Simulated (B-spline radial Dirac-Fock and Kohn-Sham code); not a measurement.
# Form factor and incoherent scattering function of Lr⁴⁴⁺

System: the Lr⁴⁴⁺ ion in the configuration [Kr] 4d10 4f13.

Input of the calculation (task.json; shells as n, l, electrons):

```json
{"items": [{
  "Z": 103,
  "q": 44,
  "cfg": [[1, 0, 2], [2, 0, 2], [2, 1, 6], [3, 0, 2], [3, 1, 6], [3, 2, 10], [4, 0, 2], [4, 1, 6], [4, 2, 10], [4, 3, 13]],
  "A": 266,
  "rrms": 5.9465,
  "do": ["scatter"],
  "s": [0.0, 0.05, 0.1, 0.15, 0.2, 0.25, 0.3, 0.35, 0.4, 0.45, 0.5, 0.6, 0.7, 0.8, 0.9, 1.0, 1.1, 1.2, 1.4, 1.6, 1.8, 2.0, 2.5, 3.0, 3.5, 4.0, 5.0, 6.0],
  "pz": [0, 0.1, 0.15, 0.21, 0.31, 0.46, 0.67, 0.99, 1.4, 2.1, 3.1, 4.6, 6.7, 9.8, 14.0, 21.0, 31.0, 45.0, 66.0, 97.0, 140.0],
  "hv_scatter": [1000, 2000, 10000, 20000, 30000, 50000, 100000, 200000]
}]}
```

Run with: `python xray_run.py task.json out`

Calculated with a radial atomic solver, using relativistic Hartree-Fock (Dirac-Fock) wave functions, averaged over the configuration. f₀ is the Fourier transform of the spherical electron density, S the Waller-Hartree incoherent function, and s = sin θ/λ. The electron scattering factor follows from the Mott-Bethe formula f_e = 0.023934 Å⁻¹·(Z − f₀)/s².

```
s (Å⁻¹)      f₀       S  f_e (Å)
      0  59.000   0.000        –
   0.05  58.942   0.040  421.789
    0.1  58.770   0.160  105.859
   0.15  58.485   0.358   47.352
    0.2  58.089   0.633   26.872
   0.25  57.585   0.980   17.391
    0.3  56.978   1.397   12.239
   0.35  56.273   1.878    9.130
    0.4  55.474   2.419    7.109
   0.45  54.589   3.014    5.722
    0.5  53.624   3.658    4.727
    0.6  51.484   5.066    3.425
    0.7  49.116   6.597    2.632
    0.8  46.584   8.203    2.110
    0.9  43.952   9.845    1.745
      1  41.283  11.489    1.477
    1.1  38.631  13.108    1.273
    1.2  36.045  14.683    1.113
    1.4  31.226  17.662    0.876
    1.6  27.045  20.395    0.710
    1.8  23.589  22.905    0.587
      2  20.840  25.233    0.492
    2.5  16.416  30.453    0.332
      3  13.992  34.915    0.237
    3.5  12.243  38.567    0.177
      4  10.659  41.455    0.138
      5   7.936  45.591    0.091
      6   6.175  48.459    0.064
```

f₀ starts at the number of electrons, 59, and has fallen to half at s ≈ 1.48 Å⁻¹. The sum of ⟨r²⟩ over the electrons is 3.125 bohr². For an ion f_e diverges as s goes to zero, because of the net charge.
